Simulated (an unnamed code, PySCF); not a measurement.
CH₄Cl₄Si₂, singlet, geometry from GFN2-xTB, with bond 8-1 at 1.4 times its length. Base run: PySCF with CASSCF(6,5)/STO-3G.

The PySCF input:
```python
from pyscf import gto, scf, mcscf
import numpy

mol = gto.M(
    atom='''
Si    1.47997521    0.64490421    0.10761282
Cl    2.95445788    1.17269251   -1.16282604
Cl    2.14063265   -0.81102403    1.33507935
C     0.01296987   -0.02615979   -0.90343571
Si   -1.48298800   -0.63882752    0.10224764
Cl   -2.92086268   -1.24045291   -1.17729830
Cl   -2.17737086    0.88512376    1.22397591
H     0.97473891    2.26867069    1.22803736
H    -0.31690606    0.75504212   -1.59079655
H     0.36177629   -0.84554387   -1.53470687
H    -1.14617139   -1.75011948    0.97832963
''',
    basis='sto-3g',
    verbose=4,
)

mf = scf.RHF(mol)
mf.kernel()
mc = mcscf.CASSCF(mf, 5, 6)
mc.fix_spin_(ss=0.0)
mc.kernel()
occ = numpy.linalg.eigvalsh(mc.fcisolver.make_rdm1(mc.ci, mc.ncas, mc.nelecas))[::-1]
ss = mc.fcisolver.spin_square(mc.ci, mc.ncas, mc.nelecas)[0]
print('natural occupations', occ.round(4), ' <S^2>', round(ss, 4))
```

Programs used: unnamed code, PySCF; a row that names a program was run with it.

Each row names what was changed in the base input (with any setting that the change needs).

| change | ΔE vs base (mEh) | natural occupations | <S^2> of the state |
|---|---|---|---|
| base | 0.000 | 2.00 1.99 1.87 0.13 0.01 | 0.00 |
| solver = newton | -5.360 | 2.00 1.98 1.87 0.13 0.02 | 0.00 |
| state_average = 2 states | [?] | - | - |
| start = MP2 natural orbitals | -5.360 | 2.00 1.98 1.87 0.13 0.02 | 0.00 |
| code = unnamed | -5.526 | - | - |
| code = unnamed; correction = SC-NEVPT2, all electrons | [?] | - | - |
| active space = 8 electrons, 8 orbitals | -23.061 | 1.99 1.99 1.98 1.87 0.13 0.02 0.01 0.01 | 0.00 |
| active space = 4 electrons, 4 orbitals | -4.575 | 1.98 1.87 0.13 0.02 | 0.00 |
| orbitals = fixed (CASCI); correction = SC-NEVPT2 | [?] | [?] | 0.00 |
| fix_spin_ = off | 0.000 | 2.00 1.99 1.87 0.13 0.01 | 0.00 |
| conv_tol = 1e-5 | 0.011 | 2.00 1.99 1.87 0.13 0.01 | 0.00 |

Q: What belongs in the gaps?

A: 
- state_average = 2 states, ΔE vs base (mEh): 1.530
- code = unnamed; correction = SC-NEVPT2, all electrons, ΔE vs base (mEh): -131.7
- orbitals = fixed (CASCI); correction = SC-NEVPT2, ΔE vs base (mEh): -124.4
- orbitals = fixed (CASCI); correction = SC-NEVPT2, natural occupations: 2.00 2.00 1.94 0.06 0.00

Active orbitals are taken around the Fermi level unless the row says otherwise; CASSCF can end in different local minima, and two programs can end on different orbitals. State-averaged rows give the lowest state.
